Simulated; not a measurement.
Reactions of C₂H₈ClNSi (`CN[SiH2]CCl`).

Gas-phase electronic energies from the program, PBE0-D4/def2-TZVP geometries. CCSD(T)/CBS adds triple-zeta CCSD(T) − MP2 to the extrapolated MP2 energy (def2 sets, frozen cores). This one scheme is used for every species. Elements past krypton have def2 core potentials. For As, Br, Te, W outer-core shells are correlated without core-valence functions, which leaves a few kJ/mol of doubt a bond. Scalar relativity is left out up to krypton. One conformer a species, not always the lowest.

```tsv
reaction	CCSD(T)/CBS(def2) (kJ/mol)
`CN[SiH2]CCl` + PH₃ → `P[SiH2]CCl` + CH₃NH₂	32
`CN[SiH2]CCl` + H₂O → `CN[SiH2]O` + `CCl`	?
`CN[SiH2]CCl` + propene → `C/C=C/CCl` + `CN[SiH3]`	26
`CN[SiH2]CCl` + H₂Te → `ClC[SiH2][TeH]` + CH₃NH₂	-13
`CN[SiH2]CCl` + `C[N]=[W]([OH])(=[N]C)[O]C` → `C[N]=[W](=[N]C)([O]C)[O]C` + `N[SiH2]CCl`	?
`CN[SiH2]CCl` + HCl → `CN[SiH2]Cl` + `CCl`	-116
`CN[SiH2]CCl` → `CCN[SiH2]Cl`	-151
`CN[SiH2]CCl` + `C[AsH][SiH3]` → `C[As](C)[SiH3]` + `N[SiH2]CCl`	-56
`CN[SiH2]CCl` + HBr → `ClC[SiH2]Br` + CH₃NH₂	-41
`CN[SiH2]CCl` + `BN` → `BN[SiH2]NC` + `CCl`	?
```

Question: Fill in the missing values. (Estimate.)

Answer: the program gave: `CN[SiH2]CCl` + H₂O → `CN[SiH2]O` + `CCl`: -106.0 kJ/mol; `CN[SiH2]CCl` + `C[N]=[W]([OH])(=[N]C)[O]C` → `C[N]=[W](=[N]C)([O]C)[O]C` + `N[SiH2]CCl`: +10.7 kJ/mol; `CN[SiH2]CCl` + `BN` → `BN[SiH2]NC` + `CCl`: -59.1 kJ/mol.

Largest T1 diagnostic: 0.018, for `C[N]=[W]([OH])(=[N]C)[O]C`.

Wall-clock times of runs on species here (2 to 21 atoms): PBE0-D4/def2-TZVP relaxation (24 runs), 0.65 s to 2.4 min each on 2 to 4 threads, plus one NVIDIA H100 GPU for 2 of the runs; PBE0-D4/def2-TZVP vibrational analysis (18 runs), 0.8 s to 3.4 min each on 2 to 4 threads. They ran on various AMD EPYC, Arm Neoverse and Intel Xeon processors (where recorded). Some hosts and some GPUs were shared, so the times are rough. The program was a development build.
